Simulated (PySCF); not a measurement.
C6H11PSe.
Geometry (PBE0-D3(BJ)/def2-SVP, Å), atoms numbered from 1 in this order:
```
atom  x, y, z in Å
Se1   -0.1438    0.2588    3.2492
P2    -0.1986    0.0447    1.1756
C3    -1.2813   -1.2255    0.3917
C4    -1.4231   -0.7442   -1.0704
C5    -0.5270    0.4967   -1.2622
C6     0.9641    0.1009   -1.2335
C7     1.3423   -0.2772    0.2171
C8    -0.7453    1.3484   -0.0086
H9    -0.8100   -2.2134    0.4959
H10   -2.2339   -1.2560    0.9390
H11   -2.4694   -0.4687   -1.2733
H12   -1.1559   -1.5337   -1.7886
H13   -0.7772    1.0232   -2.1957
H14    1.1603   -0.7254   -1.9334
H15    1.5731    0.9537   -1.5694
H16    1.6354   -1.3285    0.3464
H17    2.1481    0.3424    0.6354
H18   -0.1036    2.2389    0.0534
H19   -1.7919    1.6362    0.1687
```

The closed-shell ground state was solved at several levels (PySCF, density fitting, gas phase). Relativistic effects, spin–orbit coupling among them, are left out although an element past zinc is present.

```json
{"level": "B3LYP/def2-SVPD", "basis functions": "273", "HOMO (eV)": "-5.75", "LUMO (eV)": "-0.18", "gap (eV)": "5.57", "dipole (D)": "5.47"}
{"level": "PBE0/pcSseg-1", "basis functions": "222", "HOMO (eV)": "-5.94", "LUMO (eV)": "0.44", "gap (eV)": "6.38", "dipole (D)": "5.18"}
```

(1) Estimate the row for CAM-B3LYP/pcSseg-1, a basis of 222 functions; the other rows only guide the guess.

(2) Over all these levels, which gives the widest orbital gap and which the narrowest?

(3) How far do the dipole and the HOMO energy spread over the levels?

Answers

(1) HOMO -7.10 eV, LUMO 1.38 eV, gap 8.48 eV, dipole 5.17 D.

(2) CAM-B3LYP/pcSseg-1 (range-separated hybrid) has the widest, 8.48 eV, and B3LYP/def2-SVPD (global hybrid, 20 % exact exchange) the narrowest, 5.57 eV. Functional and basis both differ between the two, so the spread mixes both effects.

(3) The dipole runs from 5.17 to 5.47 D (mean 5.27 D) and the HOMO from -7.10 to -5.75 eV.

Wall-clock times with 19 atoms in the input: PBE0/pcSseg-1 NMR shielding, 45 s; CAM-B3LYP/pcSseg-1 NMR shielding, 64 s; TDDFT B3LYP/def2-SVPD, 3.1 min. They ran on one thread of Arm Neoverse V1. The times give a sense of scale, and aren't a controlled comparison. The hosts were shared with other jobs.
